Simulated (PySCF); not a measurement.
strontium atom (Sr), singlet (core potentials on Sr); M062X/def2-SVP, IEF-PCM(toluene) run with PySCF.

PySCF was given this input:
```python
from pyscf import gto, scf, dft, solvent

mol = gto.Mole()
mol.atom = '''
    Sr    0.00000000    0.00000000    0.00000000
'''
mol.basis = 'def2-svp'
mol.ecp = {'Sr': 'def2-svp'}
mol.verbose = 4
mol.build()

mf = dft.RKS(mol)
mf.xc = 'm062x'
mf = mf.PCM()
mf.with_solvent.method = 'IEF-PCM'
mf.with_solvent.eps = 2.3741
mf.with_solvent.vdw_scale = 1.0
mf.kernel()
```

**Question.** What does PySCF print? Leave out banner, timings and long lists.

**Answer.** 
```
PySCF version 2.14.0

[INPUT] verbose = 4
[INPUT] num. atoms = 1
[INPUT] num. electrons = 10
[INPUT] charge = 0
[INPUT] spin (= nelec alpha-beta = 2S) = 0
[INPUT] symmetry False subgroup None
[INPUT] Mole.unit = angstrom
[INPUT] Symbol           X                Y                Z      unit          X                Y                Z       unit  Magmom
[INPUT]  1 Sr     0.000000000000   0.000000000000   0.000000000000 AA    0.000000000000   0.000000000000   0.000000000000 Bohr   0.0

nuclear repulsion = 0
number of shells = 9
number of NR pGTOs = 49
number of NR cGTOs = 23
basis = def2-svp
ecp = {'Sr': 'def2-svp'}

******** <class 'pyscf.solvent._attach_solvent.PCMRKS'> ********
method = PCMRKS
initial guess = minao
damping factor = 0
level_shift factor = 0
DIIS = <class 'pyscf.scf.diis.CDIIS'>
diis_start_cycle = 1
diis_space = 8
diis_damp = 0
SCF conv_tol = 1e-09
SCF conv_tol_grad = None
SCF max_cycles = 50
direct_scf = True
direct_scf_tol = 1e-13
XC library pyscf.dft.libxc version 7.1.2
    S. Lehtola, C. Steigemann, M. J. T. Oliveira, and M. A. L. Marques,  SoftwareX 7, 1–5 (2018)
XC functionals = m062x
    Y. Zhao and D. G. Truhlar,  Theor. Chem. Acc. 120, 215 (2008)
    Y. Zhao and D. G. Truhlar,  Theor. Chem. Acc. 120, 215 (2008)
radial grids:
    Treutler-Ahlrichs [JCP 102, 346 (1995); DOI:10.1063/1.469408] (M4) radial grids

becke partition: Becke, JCP 88, 2547 (1988); DOI:10.1063/1.454033
pruning grids: <function nwchem_prune>
grids dens level: 3
symmetrized grids: False
atomic radii adjust function: <function treutler_atomic_radii_adjust>
small_rho_cutoff = 0
******** <class 'pyscf.solvent.pcm.PCM'> (In testing) ********

WARN: PCM is an experimental feature. It is still in testing.
Features and APIs may be changed in the future.

lebedev_order = 29 (302 grids per sphere)
eps = 2.3741
frozen = False
Set gradient conv threshold to 3.16228e-05
Initial guess from minao.
tot grids = 21912
PCM E_diel = -1.06911395702248e-11
Solvent Energy = -1.06911395702248e-11
init E= -19.1352290766672
  HOMO = 0.0237387593632898  LUMO = 0.0712904804680318  gap/eV = 1.29395
PCM E_diel = -0.0132428613339429
Solvent Energy = -0.0132428613339429
cycle= 1 E= -30.0265783628703  delta_E= -10.9  |g|= 1.27  |ddm|= 6.43
  HOMO = -0.194084340879408  LUMO = -0.158601375934972  gap/eV = 0.96554
PCM E_diel = -0.000720050206141329
Solvent Energy = -0.000720050206141329
cycle= 2 E= -30.6014968494666  delta_E= -0.575  |g|= 0.186  |ddm|=  6.6
  HOMO = -0.151734707228877  LUMO = 0.0025189424695234  gap/eV = 4.19746
PCM E_diel = -0.00113590071938548
Solvent Energy = -0.00113590071938548
cycle= 3 E= -30.6167520044331  delta_E= -0.0153  |g|= 0.00675  |ddm|= 0.824
  HOMO = -0.151914770618944  LUMO = 0.00362336121046666  gap/eV = 4.23241
PCM E_diel = -0.00122532720065428
Solvent Energy = -0.00122532720065428
cycle= 4 E= -30.6168206499048  delta_E= -6.86e-05  |g|= 0.000771  |ddm|= 0.114
  HOMO = -0.152709216849853  LUMO = 0.00286414182015683  gap/eV = 4.23337
PCM E_diel = -0.00123427407288742
Solvent Energy = -0.00123427407288742
cycle= 5 E= -30.6168213470141  delta_E= -6.97e-07  |g|= 4.65e-05  |ddm|= 0.011
  HOMO = -0.152740201162405  LUMO = 0.0028408150043691  gap/eV = 4.23358
PCM E_diel = -0.00123509304465414
Solvent Energy = -0.00123509304465414
cycle= 6 E= -30.6168213512089  delta_E= -4.19e-09  |g|= 1.03e-06  |ddm|= 0.00101
  HOMO = -0.152739902982547  LUMO = 0.00284075672361836  gap/eV = 4.23357
PCM E_diel = -0.00123508217671121
Solvent Energy = -0.00123508217671121
cycle= 7 E= -30.6168213512099  delta_E= -1.08e-12  |g|= 3.04e-08  |ddm|= 1.27e-05
  HOMO = -0.152739904317617  LUMO = 0.00284075550961862  gap/eV = 4.23357
PCM E_diel = -0.00123508183255386
Solvent Energy = -0.00123508183255386
Extra cycle  E= -30.6168213512099  delta_E= -3.55e-15  |g|= 5.22e-09  |ddm|= 4.2e-07
converged SCF energy = -30.6168213512099
```
